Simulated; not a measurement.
CH$_{6}$AlBN$_{2}$ (`C=N[BH][AlH][NH2]`) from Hartree–Fock to CCSD(T)

| atom | x (Å) | y (Å) | z (Å) |
| --- | --- | --- | --- |
| C1 | 1.910 | 0.742 | 0.986 |
| N2 | 1.334 | 0.568 | -0.107 |
| B3 | 0.667 | 0.359 | -1.252 |
| Al4 | -1.283 | -0.470 | -1.033 |
| N5 | -1.838 | -0.817 | 0.615 |
| H6 | 2.534 | -0.038 | 1.427 |
| H7 | 1.814 | 1.682 | 1.534 |
| H8 | 1.212 | 0.651 | -2.281 |
| H9 | -2.318 | -0.819 | -2.191 |
| H10 | -1.298 | -0.651 | 1.449 |
| H11 | -2.735 | -1.207 | 0.854 |

The species carries charge 0 and has multiplicity 1. Geometry: relaxed with PBE0-D4/def2-TZVP. It is one conformer, not always the lowest. Frozen core, restricted reference. CBS rows extrapolate triple and quadruple zeta; past MP2 they add the triple-zeta difference.

```json
{"basis": "def2-SVP", "HF (Eh)": "-416.67157", "MP2 corr.": "-0.61365"}
{"basis": "def2-TZVPP", "HF (Eh)": "-416.95924", "MP2 corr.": "-0.75476"}
{"basis": "def2-QZVPP", "HF (Eh)": "-416.97489", "MP2 corr.": "-0.80654"}
```

Estimate the CCSD correlation energy and the (T) correction in each basis where they were run (hartree).


```csv
basis,CCSD corr.,(T)
def2-SVP,-0.66413,-0.02268
def2-TZVPP,-0.79544,-0.03493
CBS(def2),-0.88558,as TZ
```

Wall times of runs on this molecule (11 atoms): PBE0-D4/def2-SVP single point, 0.85 s; PBE0-D4/def2-TZVPP single point, 2.2 s; PBE0-D4/def2-QZVPP single point, 6 s; MP2/def2-QZVPP single point, 17 s; CCSD(T)/def2-TZVPP single point, 89 s; PBE0-D4/def2-TZVP vibrational analysis, 1.9 min. They ran on 4 threads (processor not recorded). The program was a development build.
